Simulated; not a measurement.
Method: the program with frozen-core CCSD(T)/cc-pVTZ // PBE0-D4/def2-TZVP.

Input:
```yaml
crystal:
  periodic: [false, false, false]
  atoms:
    - { symbol: Si, position_ang: [1.078515, 0.535296, -0.311545] }
    - { symbol: Si, position_ang: [0.724139, -1.688406, 0.414534] }
    - { symbol: C, position_ang: [-0.644002, 0.30252, 0.348463] }
    - { symbol: C, position_ang: [-0.934324, -0.993478, 0.012899] }
    - { symbol: H, position_ang: [1.961743, 1.540094, 0.343637] }
    - { symbol: H, position_ang: [1.047098, 0.788396, -1.772299] }
    - { symbol: H, position_ang: [-1.31104, 0.951637, 0.918261] }
    - { symbol: H, position_ang: [-1.931142, -1.428901, 0.033948] }
basis:
  gaussian: { orbitals: cc-pVTZ }
correlation:
  method: ccsd_t
```

Output:

```
WARN dft: RAYON_NUM_THREADS=2 ignored (pool sized by the plan → 2); use --threads N
Functional definition: HF
1064 factors; integrals over basis functions are off by at most 1.2e-3 eV
mean field evaluation 1: about -17843.7329 eV, gradient 3.2e1 eV
mean field evaluation 2: about -17844.0544 eV, gradient 3.2e1 eV
mean field evaluation 4: about -17847.4106 eV, gradient 4.0e0 eV
mean field evaluation 8: about -17847.5388 eV, gradient 4.9e-1 eV
mean field evaluation 16: about -17847.5429 eV, gradient 3.1e-6 eV
mean field evaluation 32: about -17839.2353 eV, gradient 2.5e1 eV
mean field -17847.54288153 eV, -655.8851033973 hartree, gradient 3.1e-6 eV, S^2 0.000000; 2 other end points of the search recorded, 0 dependent functions left out; unrestricted orbitals would lower it
12 core orbitals not correlated
reference -17847.54288153 eV, -655.8851033973 hartree; 10, 10 occupied and 162, 162 virtual orbitals, 1064 factors
second order -14.61128604 eV of doubles, -0.00000000 eV of singles
cycle   1  -15.07616874 eV  change   -4.6e-1 eV  update   1.1e-1
cycle   2  -15.58111056 eV  change   -5.0e-1 eV  update   3.6e-2
cycle   3  -15.68403437 eV  change   -1.0e-1 eV  update   2.1e-2
cycle   4  -15.67481072 eV  change    9.2e-3 eV  update   7.4e-3
cycle   5  -15.67570606 eV  change   -9.0e-4 eV  update   4.9e-3
cycle   6  -15.67643785 eV  change   -7.3e-4 eV  update   2.3e-3
cycle   7  -15.67605536 eV  change    3.8e-4 eV  update   1.1e-3
cycle   8  -15.67646282 eV  change   -4.1e-4 eV  update   4.3e-4
cycle   9  -15.67645798 eV  change    4.8e-6 eV  update   1.6e-4
cycle  10  -15.67635219 eV  change    1.1e-4 eV  update   7.2e-5
cycle  11  -15.67640171 eV  change   -5.0e-5 eV  update   3.4e-5
cycle  12  -15.67640790 eV  change   -6.2e-6 eV  update   1.6e-5
perturbative correction -0.85304597 eV, -0.0313488614 hartree
Total energy: -17864.07233541 eV, -656.4925496230 hartree
```

Cost: around 50 core-seconds (rough).
